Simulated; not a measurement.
Fractional charge and spin in the 6p shell of protactinium: the spin-up occupation runs from 2 to 3 and the spin-down occupation from 2 to 3; the fullest corner is Pa3+, [Hg] 5f(up 1, down 1) 6p(up 3, down 3). All-electron calculation, scalar-relativistic Kohn-Sham, PBE, spin-polarised, spherical densities, point nucleus. Program: a radial shooting solver on a logarithmic mesh with Libxc functionals. Energy (eV) minus the two flat planes that join the four corners (they meet along the diagonal where the two added fractions sum to one electron); zero is where a piecewise linear energy would lie.

down \ up       2    2.25     2.5    2.75       3
2           0.000  -1.098  -1.460  -1.092   0.000
2.25       -1.098  -1.406  -0.987   0.154  -1.048
2.5        -1.460  -0.987   0.205  -0.948  -1.393
2.75       -1.092   0.154  -0.948  -1.344  -1.041
3           0.000  -1.048  -1.393  -1.041   0.000

Corners above the fullest one (they belong to Pa4+ and the next ion): (up 3, down 2) 49.756 eV, (up 2, down 3) 49.756 eV, (up 2, down 2) 111.75 eV. With half an added electron in each spin the energy lies 0.205 eV from the planes, and with half an added electron in spin up alone -1.460 eV. The planes are only a guide here: the flat-plane condition holds for ground states with one frontier orbital, while this shell lies below other occupied shells, so the corners above the fullest one are inner-hole states and not the ground states of those ions.

Timing: 15 timed runs behind this needed 0.28 to 2.9 s of wall time each (median 0.3 s), on one thread (processor not recorded).
